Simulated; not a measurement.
A set of 12 reactions (ligand exchange), with CCSD(T)/CBS values in kJ/mol:

| reaction | ΔE |
| --- | --- |
| `C#C[SiH2]S[SiH3]` + `O[SiH](F)F` → `F[SiH](F)O[SiH3]` + `C#C[SiH2]S` | -37.7 |
| `[SiH3]CN[SiH2]Cl` + `F[Si](S)(Cl)Cl` → `F[Si](Cl)(Cl)S[SiH2]Cl` + `NC[SiH3]` | 1.4 |
| `B[CH](B)[AlH2]` + `CC(C)N` → `BNC(C)C` + `B[CH2][AlH2]` | -94.8 |
| `[OH][AlH][CH]=S` + CH₃SH → `C[S][AlH][OH]` + `C=S` | -99.5 |
| `O[CH2][ZnH]` + `CNC` → `C[N](C)[ZnH]` + CH₃OH | -55.5 |
| `C[B](F)[GeH3]` + `[NH2][AlH2]` → `CB(F)[NH][AlH2]` + GeH₄ | -134.9 |
| `O[SiH2]N[SiH](O)O` + H–F → `O[SiH](O)N[SiH2]F` + H₂O | -41.5 |
| `S[CH2][GeH3]` + `NBS` → `NB[S][GeH3]` + CH₃SH | -59.3 |
| `C=C[SiH](N)Cl` + HCl → `N[SiH](Cl)Cl` + `C=C` | -90.0 |
| `BOC(C)[SiH3]` + `OC[SiH2]Cl` → `BOC[SiH2]Cl` + `CC(O)[SiH3]` | 3.2 |
| `[SiH3][InH2]` + `[OH][Ge][OH]` → `[OH][Ge][O][SiH3]` + `[InH3]` | -74.0 |
| `FCN[SiH2]Cl` + PH₃ → `P[SiH2]Cl` + `NCF` | 33.4 |

Program: an electronic-structure code. Geometries: PBE0-D4/def2-TZVP. ΔE: electronic, gas phase. CCSD(T)/CBS adds triple-zeta CCSD(T) − MP2 to the extrapolated MP2 energy (def2 sets, frozen cores). This one scheme is used for every species. Functionals use def2-TZVPP. def2 core potentials past Kr. For Ge, In outer-core shells are correlated without core-valence functions, which leaves a few kJ/mol of doubt a bond. Scalar relativity is left out up to krypton. One conformer a species, not always the lowest. Close contacts that the SMILES don't draw, and that count in the energies: H···Al 2.01 Å in `B[CH](B)[AlH2]`; Al···F 2.01 Å in `CB(F)[NH][AlH2]`.

(1) Give the mean, mean absolute and largest difference (level minus CCSD(T)/CBS, kJ/mol) for: r2SCAN-D4, PBE0-D4, B2PLYP, PBE, r2SCAN, PBE0, SCS-MP2/def2-TZVPP, CCSD/def2-TZVPP, CCSD(T)/def2-TZVPP, HF/def2-QZVPP, SCS-MP2/def2-QZVPP, HF/CBS(def2), MP2/CBS(def2), CCSD/CBS(def2). (Best estimate.)

The largest T1 diagnostic in the set is 0.016, for `C=S` (customary mark 0.02).

CCSD(T)/CBS is a level of theory with its own doubt, and the functionals carry their triple-zeta basis error, so these figures describe this set and don't rank the functionals.

Results:

(1) The calculation gave: 
| level | mean | mean absolute | largest |
| --- | --- | --- | --- |
| r2SCAN-D4 | -0.5 | 3.1 | 6.4 |
| PBE0-D4 | 1.7 | 5.5 | 11.8 |
| B2PLYP | -1.9 | 3.7 | -11.7 |
| PBE | 3.6 | 7.1 | 21.5 |
| r2SCAN | -0.5 | 3.1 | 6.4 |
| PBE0 | 1.5 | 5.1 | 13.6 |
| SCS-MP2/def2-TZVPP | -2.2 | 4.3 | -12.1 |
| CCSD/def2-TZVPP | -0.8 | 3.3 | -7.8 |
| CCSD(T)/def2-TZVPP | 0.0 | 2.3 | -4.1 |
| HF/def2-QZVPP | -8.7 | 13.4 | -30.7 |
| SCS-MP2/def2-QZVPP | -2.5 | 3.9 | -10.5 |
| HF/CBS(def2) | -8.8 | 13.5 | -31.0 |
| MP2/CBS(def2) | -1.2 | 2.6 | 5.1 |
| CCSD/CBS(def2) | -0.8 | 1.8 | -5.2 |

Wall times of runs on species here (2 to 15 atoms): PBE0-D4/def2-TZVPP single point (47 runs), 0.15 to 14 s each on 2 to 4 threads, plus one NVIDIA H100 GPU for 3 of the runs; MP2/def2-QZVPP single point (33 runs), 6 to 50 s each on 2 to 4 threads, plus one NVIDIA H100 GPU for 3 of the runs; PBE0-D4/def2-TZVP relaxation (47 runs), 0.65 s to 1.9 min each on 2 to 4 threads, plus one NVIDIA H100 GPU for 3 of the runs; PBE0-D4/def2-TZVP vibrational analysis (40 runs), 0.8 s to 3 min each on 2 to 4 threads, plus one NVIDIA H100 GPU for one of the runs. They ran on various AMD EPYC, Arm Neoverse and Intel Xeon processors (where recorded). Some hosts and some GPUs were shared, and the program was a development build.
